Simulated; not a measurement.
A set of 12 reactions (isomerisation), with CCSD(T)/CBS values in kJ/mol:

```
                                       reaction      ΔE
                   `CC(=O)CC=O` → `CC1(C=O)CO1`    96.4
    `O=CO[SiH2][SiH2]O` → `O=C(O)O[SiH2][SiH3]`    90.2
                `C[SiH2]C(C)=S` → `C=CSC[SiH3]`    63.2
               `CO[SiH]1C=N1` → `OC1=NC[SiH2]1`    40.4
     `[CH3][SnH]([F])[SH]` → `F[CH2][SnH2][SH]`   191.9
                  `CN1B[SiH2]1` → `B1CN[SiH2]1`    90.0
                 `NC[SiH](N)O` → `NC(O)N[SiH3]`   201.6
        `FC([SiH3])[SiH2]S` → `C[SiH2]S[SiH2]F`  -335.1
           `C[BH][GeH2][F]` → `B[CH2][GeH2][F]`   -16.9
   `C[SiH2][SiH]1C=N1` → `[SiH3]/N=C1\C[SiH2]1`    68.6
                `C[Si]1(C)CC1` → `C[SiH2]C1CC1`    27.4
`[OH][GeH]1[CH2][SiH2]1` → `O=[CH][GeH2][SiH3]`    55.8
```

Program: an electronic-structure code. Geometries: PBE0-D4/def2-TZVP. ΔE: electronic, gas phase. CCSD(T)/CBS is the MP2 limit (def2-TZVPP, def2-QZVPP) plus CCSD(T) − MP2 in def2-TZVPP, frozen cores. Functionals use def2-TZVPP. B3LYP here is the variant with VWN-RPA as its local correlation; programs differ in this. def2 core potentials past Kr. For Ge, Sn outer-core shells are correlated without core-valence functions, which leaves a few kJ/mol of doubt a bond. Scalar relativity is left out up to krypton. One conformer a species, not always the lowest.

**Question.** Give the mean, mean absolute and largest difference (level minus CCSD(T)/CBS, kJ/mol) for: PBE-D4, PBE0-D4, B3LYP-D4, ωB97M-V, B2PLYP, PBE0, HF/def2-TZVPP, MP2/def2-TZVPP, SCS-MP2/def2-TZVPP, CCSD(T)/def2-TZVPP, HF/def2-QZVPP, SCS-MP2/def2-QZVPP, HF/CBS(def2), MP2/CBS(def2). (An estimate is asked.)

**Answer.** The program gave:
```json
{"level": "PBE-D4", "mean": "-3.6", "mean absolute": "11.3", "largest": "-24.5"}
{"level": "PBE0-D4", "mean": "-4.5", "mean absolute": "7.8", "largest": "-19.7"}
{"level": "B3LYP-D4", "mean": "-2.5", "mean absolute": "8.1", "largest": "-24.5"}
{"level": "ωB97M-V", "mean": "-2.4", "mean absolute": "4.4", "largest": "-10.6"}
{"level": "B2PLYP", "mean": "-1.0", "mean absolute": "4.7", "largest": "-15.6"}
{"level": "PBE0", "mean": "-4.3", "mean absolute": "8.0", "largest": "-18.5"}
{"level": "HF/def2-TZVPP", "mean": "-7.8", "mean absolute": "14.6", "largest": "-40.6"}
{"level": "MP2/def2-TZVPP", "mean": "-0.9", "mean absolute": "4.5", "largest": "-12.1"}
{"level": "SCS-MP2/def2-TZVPP", "mean": "-2.8", "mean absolute": "4.1", "largest": "-8.3"}
{"level": "CCSD(T)/def2-TZVPP", "mean": "-2.4", "mean absolute": "4.4", "largest": "-10.4"}
{"level": "HF/def2-QZVPP", "mean": "-7.2", "mean absolute": "14.4", "largest": "-40.4"}
{"level": "SCS-MP2/def2-QZVPP", "mean": "-1.1", "mean absolute": "3.8", "largest": "-7.3"}
{"level": "HF/CBS(def2)", "mean": "-7.1", "mean absolute": "14.4", "largest": "-40.4"}
{"level": "MP2/CBS(def2)", "mean": "1.6", "mean absolute": "7.2", "largest": "-18.9"}
```

The largest T1 diagnostic in the set is 0.016, for `C[SiH2][SiH]1C=N1` (customary mark 0.02).

CCSD(T)/CBS is a level of theory with its own doubt, and the functionals carry their triple-zeta basis error, so these figures describe this set and don't rank the functionals.

Wall times of runs on species here (9 to 15 atoms): PBE-D4/def2-TZVPP single point (24 runs), 1.2 to 3.1 s each on 2 to 4 threads, plus one NVIDIA H100 GPU for 2 of the runs; B3LYP-D4/def2-TZVPP single point (24 runs), 2.2 to 7 s each on 2 to 4 threads, plus one NVIDIA H100 GPU for 2 of the runs; B97M-V/def2-TZVPP single point (9 runs), 4.2 to 11 s each on 2 to 4 threads; MP2/def2-QZVPP single point (24 runs), 3.3 to 32 s each on 2 to 4 threads, plus one NVIDIA H100 GPU for 2 of the runs; PBE0-D4/def2-TZVP relaxation (24 runs), 8 to 63 s each on 2 to 4 threads, plus one NVIDIA H100 GPU for 2 of the runs; PBE0-D4/def2-TZVP vibrational analysis (9 runs), 1.8 to 5.1 min each on 2 to 4 threads. They ran on various AMD EPYC, Arm Neoverse and Intel Xeon processors (where recorded). Some hosts and some GPUs were shared with other jobs. The program was a development build.
